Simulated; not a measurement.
All-electron atom: the beryllium ion Be3+ in 2s1 (not the ground configuration). All-electron calculation, non-relativistic Kohn-Sham, BLYP, spin-polarised, spherical densities, point nucleus; open shells are filled with parallel spins first. Program: a radial shooting solver on a logarithmic mesh with Libxc functionals.

Normalised radial functions P(r) = r R(r), r in bohr:

| r | 2s up |
|---|---|
| 0.01525 | 0.0822 |
| 0.02018 | 0.1065 |
| 0.02691 | 0.1381 |
| 0.03561 | 0.1762 |
| 0.0475 | 0.2234 |
| 0.06284 | 0.2765 |
| 0.08382 | 0.3358 |
| 0.1109 | 0.3922 |
| 0.1479 | 0.4371 |
| 0.1957 | 0.4502 |
| 0.261 | 0.4072 |
| 0.3454 | 0.2844 |
| 0.4606 | 0.0579 |
| 0.6095 | -0.2477 |
| 0.8129 | -0.5919 |
| 1.084 | -0.8433 |
| 1.435 | -0.8660 |
| 1.913 | -0.6516 |
| 2.532 | -0.3496 |
| 3.377 | -0.1190 |
| 4.468 | -0.0243 |

2s up: eigenvalue -49.444 eV, 1 radial node at r = 0.488 bohr, <r> = 1.47 bohr, 90 % of the charge inside 2.23 bohr.

Time and hardware: the calculation behind this took 0.03 s of wall time on one thread (processor not recorded).
